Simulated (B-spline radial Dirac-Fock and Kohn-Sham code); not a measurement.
**X-ray scattering factor of Rb⁺**

System: the Rb⁺ ion, configuration [Ar] 3d10 4s2 4p6, inside a Watson sphere of charge -1 and radius 1.6 Å (a model of the Madelung potential; inside it an electron's potential energy is raised by 9.0 eV).

Level of theory: Dirac-Fock densities; a radial atomic solver. f₀ is the Fourier transform of the spherical electron density, S the Waller-Hartree incoherent function, and s = sin θ/λ. The electron scattering factor follows from the Mott-Bethe formula f_e = 0.023934 Å⁻¹·(Z − f₀)/s².

```tsv
s (Å⁻¹)	f₀	S	f_e (Å)
0	36.000	0.000	–
0.06	35.187	0.911	12.055
0.08	34.593	1.535	9.001
0.09	34.248	1.883	8.132
0.12	33.061	3.008	6.547
0.15	31.721	4.173	5.616
0.18	30.315	5.314	4.938
0.22	28.459	6.762	4.224
0.28	25.912	8.778	3.385
0.35	23.426	10.870	2.652
0.43	21.119	12.886	2.056
0.53	18.703	14.960	1.559
0.66	15.924	17.262	1.158
0.82	12.927	19.745	0.857
1.02	10.024	22.372	0.621
1.26	7.808	24.884	0.440
1.56	6.342	27.192	0.302
1.94	5.332	29.210	0.201
2.41	4.349	30.929	0.135
2.99	3.255	32.363	0.090
3.71	2.266	33.453	0.060
4.6	1.603	34.210	0.040
5.71	1.243	34.764	0.026
```

f₀ starts at the number of electrons, 36, and has fallen to half at s ≈ 0.56 Å⁻¹. The sum of ⟨r²⟩ over the electrons is 31.77 bohr². For an ion f_e diverges as s goes to zero, because of the net charge.

Values without a named source are computed, but for edge energies of neutral atoms, which are taken from tables.
